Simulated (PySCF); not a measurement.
Isomers of C9H9N, one GFN2-xTB conformer each. Single-point energies are computed at PBE0/pcSseg-1 (PySCF, gas phase, no added dispersion term), electronic only.

```json
{"SMILES": "CC1=CCC=CC=C1C#N", "GFN2-xTB relative energy (kJ/mol)": "64.6"}
{"SMILES": "C=C/C=C/c1ccccn1", "GFN2-xTB relative energy (kJ/mol)": "0.0"}
{"SMILES": "N#CCC1=C[C@@H]2C=C[C@H]1C2", "GFN2-xTB relative energy (kJ/mol)": "69.2"}
```

Conformers: `[CH3:1][C:2]1=[CH:3][CH2:4][CH:5]=[CH:6][CH:7]=[C:8]1[C:9]#[N:10]` with C2–C3–C4–C5 -71°, C3–C4–C5–C6 71°, C5–C6–C7–C8 -35°, C1–C2–C8–C7 -142°; `[CH2:1]=[CH:2]/[CH:3]=[CH:4]/[c:5]1[cH:6][cH:7][cH:8][cH:9][n:10]1` with C1–C2–C3–C4 180°, C3–C4–C5–C6 180°; `[N:1]#[C:2][CH2:3][C:4]1=[CH:5][C@@H:6]2[CH:7]=[CH:8][C@H:9]1[CH2:10]2` with C2–C3–C4–C5 -119°.

Q: What does PBE0/pcSseg-1 give for the same structures?

A: 
```json
{"SMILES": "C=C/C=C/c1ccccn1", "PBE0/pcSseg-1 E (Eh)": "-402.55731", "PBE0/pcSseg-1 (kJ/mol)": "0.0", "GFN2-xTB (kJ/mol)": "0.0", "point group": "Cs"}
{"SMILES": "CC1=CCC=CC=C1C#N", "PBE0/pcSseg-1 E (Eh)": "-402.53478", "PBE0/pcSseg-1 (kJ/mol)": "59.1", "GFN2-xTB (kJ/mol)": "64.6", "point group": "C1"}
{"SMILES": "N#CCC1=C[C@@H]2C=C[C@H]1C2", "PBE0/pcSseg-1 E (Eh)": "-402.50947", "PBE0/pcSseg-1 (kJ/mol)": "125.6", "GFN2-xTB (kJ/mol)": "69.2", "point group": "C1"}
```

Both levels put the same isomer lowest; measured from each level's own lowest isomer, the values differ by up to 56.4 kJ/mol (N#CCC1=C[C@@H]2C=C[C@H]1C2: 69.2 against 125.6). As drawn, the lowest has an aromatic ring, which the highest lacks; the highest has a C≡N group, which the lowest lacks.

Q: Which frontier levels, dipoles and rotational constants go with these structures?

A: 
| SMILES | HOMO (eV, PBE0/pcSseg-1) | LUMO (eV) | dipole (D) | A, B, C (MHz) |
| --- | --- | --- | --- | --- |
| C=C/C=C/c1ccccn1 | -6.30 | -1.68 | 1.66 | 4825, 625.7, 553.9 |
| CC1=CCC=CC=C1C#N | -7.10 | -1.87 | 4.72 | 2293, 1158, 861.2 |
| N#CCC1=C[C@@H]2C=C[C@H]1C2 | -6.76 | -0.66 | 3.93 | 3267, 932.7, 918.1 |

Q: As an exercise, what shares would exp(−E/RT) give at 2000 K from these electronic energies alone (no entropy, no degeneracies)?

A: RT = 16.629 kJ/mol: C=C/C=C/c1ccccn1 97.2 %, CC1=CCC=CC=C1C#N 2.8 %, N#CCC1=C[C@@H]2C=C[C@H]1C2 0.1 %.

Time and hardware: 3 timed runs behind this (PBE0/pcSseg-1 NMR shielding; inputs of 19 atoms) took 45 to 63 s of wall time each, on one thread of Arm Neoverse V2 (where recorded). Some hosts were shared, so the times are rough.
